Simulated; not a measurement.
Cu2.25+, configuration [Ar] 3d(up 4.75, down 4) (fractional occupations, a model configuration).

All-electron calculation, non-relativistic Kohn-Sham, PBEsol, spin-polarised, spherical densities, point nucleus. Program: a radial shooting solver on a logarithmic mesh with Libxc functionals.

Energy parts (eV):
| part | energy |
|---|---|
| total | -44561.225 |
| kinetic | 44526.534 |
| electron-nucleus | -105916.054 |
| Hartree | 18590.439 |
| exchange-correlation | -1762.145 |

Orbitals (lengths in bohr, moments of r in powers of bohr; r(90%) holds 90 % of the orbital's charge):
orbital  occ.  eigenvalue (eV)      <r>  <1/r>  r(90%)
1s up       1        -8769.042  0.05294  28.49  0.0943
1s down     1        -8769.041  0.05294  28.49  0.0943
2s up       1        -1069.890   0.2389  6.187   0.369
2s down     1        -1069.407   0.2388  6.189   0.369
2p up       3        -941.9929   0.2079  6.152   0.340
2p down     3        -941.6348   0.2079  6.153   0.340
3s up       1        -141.4528   0.7195  1.967    1.08
3s down     1        -140.5847   0.7200  1.965    1.08
3p up       3        -101.6134   0.7475  1.841    1.15
3p down     3        -100.7568   0.7484  1.838    1.16
3d up    4.75         -34.7668   0.8956  1.486    1.54
3d down     4         -33.9602   0.9020  1.479    1.56

The highest occupied level is 3d down at -33.960 eV. Virial ratio -V/T = 2.00078. Spin moment in Bohr magnetons: 0.75. The density falls to 0.001 e/bohr^3 at r = 2.84 bohr.

Cost: the run behind this needed 0.17 s of wall time on one thread (processor not recorded).
